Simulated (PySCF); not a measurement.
Structure problem from calculated spectra and properties.

Formula: C4H10Te.

| Item | Value |
| --- | --- |
| UV, first state | lowest singlet excitation: 3.56 eV (349 nm, f = 0.000) [TDDFT CAM-B3LYP/def2-SVPD] |
| UV, strongest line | among the 10 lowest singlet transitions: S7 at 6.40 eV (194 nm, f = 0.111) [TDDFT CAM-B3LYP/def2-SVPD] |
| Triplet | lowest triplet excitation (Tamm–Dancoff): 3.10 eV [TDA CAM-B3LYP/def2-SVPD] |
| Rotational structure | rotational constants A, B, C: 6.689, 1.440, 1.223 GHz [PBE0-D3(BJ)/def2-SVP] |
| Valence photoelectron | vertical ionisation energy: 7.64 eV [ΔSCF CAM-B3LYP/def2-SVPD] |
| Polarisability | 95.5 au [CAM-B3LYP/def2-SVPD] |
| 13C NMR | chemical shifts (computed TMS as zero) by class: 23.5 (2 C), 16.4 (2 C) ppm [GIAO KT2/pcSseg-1 (def2-TZVP on Te)] |
| 1H NMR | chemical shifts (computed TMS as zero) by class: 2.58 (4 H), 1.42 (6 H) ppm [GIAO KT2/pcSseg-1 (def2-TZVP on Te)] |
| Dipole | 1.50 D [CAM-B3LYP/def2-SVPD] |

Electronic properties: PySCF, gas phase, density fitting. Levels stand in brackets. Geometry: PBE0-D3(BJ)/def2-SVP, one conformer, isolated molecule. Atoms past krypton carry effective core potentials; spin–orbit coupling is left out. NMR values are class means; diastereotopic atoms form classes of their own.

Problem. Give a SMILES that accounts for the data.

Solution. 4 carbons fall into 2 classes; from least to most shielded: carbon bonded to C, Te and 2 H (23.5 ppm, 2 C), carbon bonded to C and 3 H (16.4 ppm, 2 C). Hydrogen classes from least to most shielded: 4 H on 2 like atoms (carbon bonded to C, Te and 2 H) (2.58 ppm), 6 H on 2 like atoms (carbon bonded to C and 3 H) (1.42 ppm). By its constants the optimised geometry is an asymmetric top. Structure: TeEt2 (`CC[Te]CC`). The assignments are read from this structure; whether some other isomer fits the data as well wasn't checked. NMR values of atoms bound to Te lack the spin–orbit term that these neighbours bring.

Wall-clock times with 15 atoms in the input: KT2/pcSseg-1 Te:def2-TZVP NMR shielding, 45 s; PBE0-D3(BJ)/def2-SVP geometry optimisation, 72 s; TDDFT CAM-B3LYP/def2-SVPD, 2 min. They ran on one thread of Arm Neoverse N1. The times give a sense of scale, and aren't a controlled comparison. The hosts were shared, so the times are rough.
